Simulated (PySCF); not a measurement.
Input for PySCF (sulfur dimer with its bond stretched well beyond the equilibrium length):
```python
from pyscf import gto, scf, dft

mol = gto.M(
    atom='''
S     0.000000    0.000000   -1.520034
S     0.000000    0.000000    0.950021
''',
    basis='def2-svp',
    charge=0,
    spin=2,
    verbose=4,
)

mf = dft.UKS(mol)
mf.xc = 'pbe'
mf.kernel()
mf.analyze()
```

Problem. What is the computed number of basis functions (PBE/def2-SVP (PySCF))?

Solution. 36

Problem. What <S^2> does PBE/def2-SVP give?

Solution. 2.001

Problem. Give the dipole moment at the level PBE/def2-SVP.

Solution. 0.00 D

Problem. What is the computed HOMO energy (PBE/def2-SVP)?

Solution. -6.59 eV

These values belong to the state on which the SCF converged, which isn't shown to be the lowest.
